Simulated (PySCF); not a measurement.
Bonds: Si1-C2, Si1-C9, Si1-C13, Si1-C17, C2-C3. C2 carries H4, H5; C3 carries H6, H7, H8; C9 carries H10, H11, H12; C13 carries H14, H15, H16; C17 carries H18, H19, H20.

Geometry: PBE0-D3(BJ)/def2-SVP; GIAO absolute shieldings from PySCF 2.14.0 with density-fitted response routines, gas phase, non-relativistic, averaged over equivalent atoms.

At B3LYP/pcSseg-1 (179 basis functions, 59 s wall time on 1 thread of an Intel Xeon, shared host):
| atoms | σ (ppm) |
| --- | --- |
| Si1 | 335.7 |
| C2 | 167.2 |
| C3 | 169.5 |
| C9/C13/C17 | 181.5 |
| H6/H7/H8 | 30.40 |
| H4/H5 | 31.00 |
| H10/H11/H12/H14/H15/H16/H18/H19/H20 | 31.40 |

Problem. What do these become at PBE0/pcSseg-1?

Solution. 
| atoms | σ at PBE0/pcSseg-1 | change |
| --- | --- | --- |
| Si1 | 349.9 | +14.2 |
| C2 | 173.6 | +6.4 |
| C3 | 175.2 | +5.7 |
| C9/C13/C17 | 186.7 | +5.2 |
| H6/H7/H8 | 30.32 | -0.08 |
| H4/H5 | 30.91 | -0.09 |
| H10/H11/H12/H14/H15/H16/H18/H19/H20 | 31.29 | -0.11 |

The largest change is at Si1 (silicon bonded to 4 C). Cost: 179 basis functions, 96 s wall time on 1 thread of an Intel Xeon, shared host. The order of the carbon signals is the same at both levels.
